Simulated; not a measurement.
Reaction (formal exchange of groups at a Zn–N bond): `[NH2][Zn][NH2]` + `[F][AlH2]` → `[NH2][Zn][AlH][F]` + NH₃

Program: an electronic-structure code. Geometries: PBE0-D4/def2-TZVP. ΔE: electronic, gas phase. CCSD(T)/CBS is the MP2 limit (def2-TZVPP, def2-QZVPP) plus CCSD(T) − MP2 in def2-TZVPP, frozen cores. This one scheme is used for every species. DFT in def2-TZVPP. B3LYP here is the variant with VWN-RPA as its local correlation; programs differ in this. HSE06 is defined as in plane-wave codes. Scalar relativity is left out up to krypton. One conformer a species, not always the lowest.

| level | ΔE (kcal/mol) |
| --- | --- |
| B3LYP-D4 | -7.1 |
| HSE06-D4 | -8.6 |
| ωB97X-V | -5.7 |
| PBE-QIDH | -6.2 |
| MP2/def2-TZVPP | -2.8 |
| HF/def2-QZVPP | -6.4 |
| MP2/def2-QZVPP | -2.8 |
| CCSD/CBS(def2) | -5.6 |

Task: What does CCSD(T)/CBS give? (An estimate is asked.)

Result: the program gave: -5.4 kcal/mol. The listed levels differ from it by -1.7, -3.2, -0.3, -0.8, 2.6, -1.0, 2.6, -0.2 kcal/mol.

Task: What do rigid-rotor, harmonic-oscillator terms from PBE0-D4/def2-TZVP frequencies (298.15 K, 1 bar) make of the CCSD(T)/CBS value? (Best estimate.)

Result: Computed: ΔZPE = +2.1 kcal/mol, ΔH = -2.5 kcal/mol, ΔS = 19 J/(mol·K), ΔG = -3.8 kcal/mol.

Largest T1 diagnostic among the species: 0.016.

Leaving LDA and LC-ωPBE aside and taking each functional with its dispersion term where it has one, the values, not all of them listed here, spread over 3.4 kcal/mol, from PBE-D4 to CAM-B3LYP-D4. LDA lies +1.9 kcal/mol from PBE without D4. In def2-TZVPP, CCSD(T) changes the Hartree–Fock value by +1.7 kcal/mol (the triples alone add +0.2 kcal/mol) and MP2 by +4.1 kcal/mol.

Wall-clock times of runs on species here (4 to 7 atoms): PBE0-D4/def2-TZVPP single point (4 runs), 0.3 to 5.5 s each; CCSD(T)/def2-TZVPP single point (2 runs), 0.6 to 1.6 s each; wB97X-V/def2-TZVPP single point (4 runs), 0.85 to 13 s each; PBE0-D4/def2-TZVP vibrational analysis (4 runs), 3 s to 2.5 min each. They ran on 2 to 4 threads of various AMD EPYC and Arm Neoverse processors (where recorded). Some hosts were shared, and the program was a development build.
